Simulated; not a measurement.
Sg XCI, configuration [Ne] 3s2 3p4. Method: Dirac Kohn-Sham, PBE, spin-unpolarised, spherical densities, point nucleus; open shells fill j = l - 1/2 first; computed with a radial shooting solver on a logarithmic mesh with Libxc functionals.

Normalised radial functions P(r) = r R(r) (large component), r in bohr:

r            2s1/2   2p1/2   3d5/2
0.0005255   1.2801  0.2865  0.0000
0.0007237   1.5242  0.3601  0.0000
0.001005    1.8021  0.4590  0.0001
0.001384    2.0886  0.5868  0.0003
0.001905    2.3665  0.7578  0.0008
0.002624    2.5940  0.9883  0.0019
0.003613    2.7042  1.2995  0.0048
0.004976    2.6004  1.7156  0.0115
0.006853    2.1612  2.2571  0.0272
0.009437    1.2692  2.9248  0.0630
0.013      -0.1232  3.6709  0.1413
0.0179     -1.8856  4.3615  0.3032
0.02484    -3.6445  4.7608  0.6229
0.03421    -4.6487  4.5590  1.1568
0.04712    -4.4040  3.6378  1.9209
0.06489    -3.0256  2.2470  2.7385
0.08936    -1.3960  0.9727  3.1723
0.1231     -0.3819  0.2576  2.7640
0.1695     -0.0517  0.0346  1.6276
0.2334     -0.0027  0.0018  0.5600
0.3214     0.0000  0.0000  0.0917

2s1/2: eigenvalue -41749 eV, 1 radial node at r = 0.0127 bohr, <r> = 0.0442 bohr, 90 % of the charge inside 0.0709 bohr. 2p1/2: eigenvalue -40778 eV, 0 radial nodes, <r> = 0.0349 bohr, 90 % of the charge inside 0.0604 bohr. 3d5/2 (empty): eigenvalue -13103.1 eV, 0 radial nodes, <r> = 0.108 bohr, 90 % of the charge inside 0.163 bohr.

The calculation behind this took 0.05 s on one thread (processor not recorded).
